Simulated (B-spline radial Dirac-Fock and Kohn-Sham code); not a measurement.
# X-ray lines that fill the 2s vacancy in Cm⁷⁺

System: the Cm⁷⁺ ion in the configuration [Xe] 4f14 5d10 5f5 6s2 6p4.

Method: one-electron (LDA, Dirac) transition rates at Dirac-Fock energies. Computed with a radial finite-basis atomic code.

```
 line  multipole  energy (eV)  rate (s⁻¹)  share (%)
L1-L3         E1       5562.2    3.23e+14       6.95
L1-M2         E1      18584.9    1.65e+15       35.6
L1-M3         E1      19684.9    1.29e+15       27.8
L1-M4         E2      20304.7    8.38e+13       1.80
L1-M5         E2      20519.7    1.24e+14       2.68
L1-N2         E1      23023.4    4.52e+14       9.72
L1-N3         E1      23319.0    4.13e+14       8.90
L1-N4         E2      23608.1    1.45e+13      0.312
L1-N5         E2      23661.6    2.34e+13      0.504
L1-O2         E1      24219.9    1.17e+14       2.51
L1-O3         E1            –    1.09e+14       2.35
L1-O4         E2      24407.0    2.89e+12     0.0622
L1-O5         E2      24418.2    4.74e+12      0.102
L1-P2         E1      24515.7    1.71e+13      0.368
L1-P3         E1      24531.7    1.63e+13      0.350
```

The listed lines hold 100.0 % of the radiative rate. A dash stands for an energy that rests on an unreliable hole state. The radiative width is 3.06 eV in the length form and 3.08 eV in the velocity form; the two differ because the transition energies are not eigenvalue differences of the potential that gave the orbitals.
